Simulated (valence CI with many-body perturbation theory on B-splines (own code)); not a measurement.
**Ts¹¹⁰⁺: key properties**

Level of theory: configuration interaction combined with many-body perturbation theory (CI+MBPT): five valence electrons over a frozen Dirac-Fock core [He], radial functions for each j: 9 s, 9 p, 8 d, 6 f, 3 g, 1 h, with the one-electron correlation potential Σ1, the two-electron term Σ2, the three-electron term Σ3, Breit, model QED; selected CI, second order for the rest, scaled by the run's own slope (own B-spline code, finite nucleus).

No measured spectrum was set against this ion. As an estimate, large intervals hold to a few tenths of a per cent, small ones and those within an open d or f shell to about a per cent. Among the levels kept, up to 2300 cm⁻¹ of a level comes from second order outside the variational space, and about a tenth of that is noise between levels of different J, which matters for small intervals. The start configuration was taken from a lighter ion of the sequence.

Levels are named by their leading jj configuration (3d3/2^4 stands for four electrons in 3d with j = 3/2), which in mixed levels can hold well under half, so a name can repeat and another be missing.

Rates and lifetimes use the calculated energies. Strong lines usually hold to 10 to 20 %, long lifetimes can be off by a factor of two.

(1) What is the ground level?

(2) What are the static dipole polarisabilities of the lowest levels?

(3) How well does LS coupling describe the low levels?

(4) What is the ionisation energy?

(5) Where does the other parity begin?

(6) Among levels below 36241 eV, which E1 lines absorb most strongly from the ground level?

Answers

(1) (2s^2 2p1/2^2 2p3/2) J=3/2, composition 50 % 2s²2p³ ²P° + 28 % 2s²2p³ ²D° + 22 % 2s²2p³ ⁴S°, g = 1.242.

(2) (2s^2 2p1/2^2 2p3/2) J=3/2 3.51e-06 (tensor 3.0e-07) bohr³, of which the core gives 1.65e-08.

(3) Among the lowest 20 levels the leading LS term, summed over configurations, holds 61 % on average. For single configurations the figures are 61 % in LS and 100 % in jj coupling. Terms mix most in the J = 3/2 level at 24657 eV, where the leading one holds 37 %.

(4) 44625 eV.

(5) At (2s 2p1/2^2 2p3/2^2) J=5/2, 14926 eV.

(6) to (2s^2 2p1/2^2 3d5/2) J=5/2 at 0.04843 nm, f = 0.519; to (2s 2p1/2^2 2p3/2^2) J=3/2 at 0.08183 nm, f = 0.333; to (2s 2p1/2^2 2p3/2 3p1/2) J=5/2 at 0.03508 nm, f = 0.138.

Run time: the run behind this took 20 s on one thread of Arm Neoverse V1. The host was shared, so the time is rough.
